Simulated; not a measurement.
Species: SiCl2, charge 0, triplet. SiCl2 (SMILES Cl[Si]Cl, triplet).
B3LYP-D3(BJ)/def2-TZVP minimum from the program:
```xyz
3

Si    -0.0175     0.0179     0.7482
Cl     1.1448     1.3506    -0.3139
Cl    -1.1304    -1.3653    -0.3022
```
Charge 0, spin multiplicity 3.

Total energies in hartree. Open shells are spin-unrestricted; no spin-orbit coupling. Cores are frozen in correlated methods. No relativity. The triplet is an excited state of SiCl2, whose ground state is a singlet, so its atomisation energy is smaller than that of ground-state SiCl2. The state is the lowest triplet solution found.

| species | HF/cc-pV(T+d)Z | CCSD(T)/cc-pV(T+d)Z | HF/cc-pV(Q+d)Z | CCSD(T)/cc-pV(Q+d)Z | CCSD(T)/cc-pV(D+d)Z | CCSDT(Q)/cc-pV(D+d)Z |
|---|---|---|---|---|---|---|
| 1: SiCl2 (SMILES Cl[Si]Cl, triplet) | -1208.00356 | -1208.51008 | -1208.01390 | -1208.56676 | -1208.32940 | -1208.33139 |
| 2: Si (triplet) | -288.85649 | -288.93344 | -288.85845 | -288.93781 | -288.91643 | -288.91690 |
| 3: Cl (doublet) | -459.48556 | -459.67356 | -459.48916 | -459.69449 | -459.60403 | -459.60445 |

### Question
Work out the atomisation energy (electronic, to ground-state atoms) in kcal/mol: take Hartree-Fock from cc-pV(Q+d)Z, extrapolate the CCSD(T) correlation energy as X^-3 (X = 3, 4), and add CCSDT(Q) - CCSD(T) in cc-pV(D+d)Z. 1 hartree = 627.51 kcal/mol.

### Answer

Species 1: correlation (64·(-0.55286) - 27·(-0.50652))/37 = -0.58668; step -0.00199; E1 = -1208.01390 + (-0.58668) + (-0.00199) = -1208.60257
Species 2: correlation (64·(-0.07936) - 27·(-0.07695))/37 = -0.08112; step -0.00047; E2 = -288.85845 + (-0.08112) + (-0.00047) = -288.94004
Species 3: correlation (64·(-0.20533) - 27·(-0.18800))/37 = -0.21798; step -0.00042; E3 = -459.48916 + (-0.21798) + (-0.00042) = -459.70756
-1·E1 +1·E2 +2·E3 = 0.24741 hartree = 155.3 kcal/mol.
